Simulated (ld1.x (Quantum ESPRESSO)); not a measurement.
**gadolinium (Gd): TM pseudisation with LDA (PZ), scalar-relativistic reference atom.**

* Element: gadolinium (Gd)
* Generator: ld1.x (Quantum ESPRESSO) 7.5
* Type: norm-conserving Troullier–Martins (Kleinman–Bylander form)
* Functional: LDA (PZ)
* Relativity: scalar-relativistic
* Frozen core: [Kr] 4d10
* Valence charge: 18
* Reference configuration: 4f7 5s2 5p6 5d1 6s2 6p0
* Partial waves: 5p (bound): rc 2.50 bohr; 5d (bound): rc 2.65 bohr; 4f (bound): rc 0.95 bohr; 5s (bound): rc 2.25 bohr
* Local potential: the s channel
* Core correction: none

Occupied shells without a wave of their own: 6s. They enter only through the test configuration that unscreens the potential.

All-electron outer shells of the reference configuration (LDA (PZ), scalar-relativistic, ld1.x):

```json
{"shell": "4p", "level (eV)": "-275.80", "outermost node (bohr)": "0.29", "outermost maximum (bohr)": "0.54"}
{"shell": "4d", "level (eV)": "-147.57", "outermost node (bohr)": "0.27", "outermost maximum (bohr)": "0.56"}
{"shell": "5s", "level (eV)": "-49.86", "outermost node (bohr)": "0.65", "outermost maximum (bohr)": "1.20"}
{"shell": "5p", "level (eV)": "-27.36", "outermost node (bohr)": "0.70", "outermost maximum (bohr)": "1.35"}
{"shell": "4f", "level (eV)": "-8.90", "outermost node (bohr)": "–", "outermost maximum (bohr)": "0.56"}
{"shell": "6s", "level (eV)": "-4.27", "outermost node (bohr)": "1.60", "outermost maximum (bohr)": "3.33"}
{"shell": "5d", "level (eV)": "-2.69", "outermost node (bohr)": "0.79", "outermost maximum (bohr)": "1.97"}
{"shell": "6p", "level (eV)": "-1.39", "outermost node (bohr)": "1.92", "outermost maximum (bohr)": "4.55"}
```

Problem. Is a potential produced?

Solution. No. ld1.x (Quantum ESPRESSO) 7.5 stopped with "run_pseudo: Errors in PS-KS equation": the pseudo-atom solver did not find the valence states with the expected number of nodes, which is the usual sign of a ghost state. Before that it printed "Warning: n=4, l=3 expected 0 nodes, found 1".

Run time: the run behind this lasted 0.54 s of wall time on one thread (processor not recorded).
